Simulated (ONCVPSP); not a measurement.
## Building the ONCV potential for Pb (Z = 82) (PBE, scalar-relativistic).

ONCVPSP 4.0.1 input, shortened (lines: element, Z, core and valence counts, functional; n l f; lmax; l rc ep ncon nbas qcut; lloc lpopt rc5 dvloc0; l nproj debl; icmod fcfact rcfact), PBE, scalar-relativistic:

```
  Pb 82.00   13    2        4      upf
    1    0    2.00
    2    0    2.00
    2    1    6.00
    3    0    2.00
    3    1    6.00
    3    2   10.00
    4    0    2.00
    4    1    6.00
    4    2   10.00
    4    3   14.00
    5    0    2.00
    5    1    6.00
    5    2   10.00
    6    0    2.00
    6    1    2.00
    2
    0    2.10    0.00    4    7    4.00
    1    2.90    0.00    5    8    2.50
    2    2.55    0.15    5    8    3.20
    4    4    2.00    0.00
    0    2    0.50
    1    2    2.20
    2    1    1.10
    3    3.25    1.65
```

All-electron outer shells of the reference configuration (PBE, scalar-relativistic, ld1.x):

```csv
shell,level (eV),outermost node (bohr),outermost maximum (bohr)
5p,-85.83,0.49,0.88
5d,-21.18,0.52,1.07
6s,-12.04,1.01,1.95
6p,-3.50,1.18,2.67
```

**Question.** Does the generator finish with these settings?

**Answer.** No. ONCVPSP 4.0.1 stopped with "ERROR pspot: first pseudo wave function has node, program will stop": the optimised pseudo-wave of the first projector has a node, so the radial equation cannot be inverted for a potential. It happened in the s channel.

The ONCVPSP run behind this lasted 0.37 s of wall time on one thread (processor not recorded).
